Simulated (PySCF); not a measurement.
Here is a job for PySCF.
```python
from pyscf import gto, scf

mol = gto.Mole()
mol.atom = '''
    C     0.00140388   -0.01899720    0.10918779
    C     0.01684836   -0.22799011    1.31038999
    C    -0.01571971    0.21271738   -1.22260886
    H     0.03012627   -0.40766541    2.34308704
    H     0.89984787    0.24626573   -1.78481618
    H    -0.94516933    0.36701923   -1.74008438
'''
mol.basis = 'def2-sv(p)'
mol.spin = 1
mol.verbose = 4
mol.max_memory = 1800
mol.build()

mf = scf.UHF(mol)
mf = mf.density_fit(auxbasis='def2-universal-jkfit')
mf.kernel()
```

Problem. Predict the total energy from DF-HF/def2-SV(P) in PySCF.

Solution. -115.1558 Eh

Problem. What <S^2> does DF-HF/def2-SV(P) give?

Solution. 0.962

Problem. Estimate the HOMO energy that DF-HF/def2-SV(P) returns for this input.

Solution. -9.71 eV

These values belong to the state on which the SCF converged, which isn't shown to be the lowest.
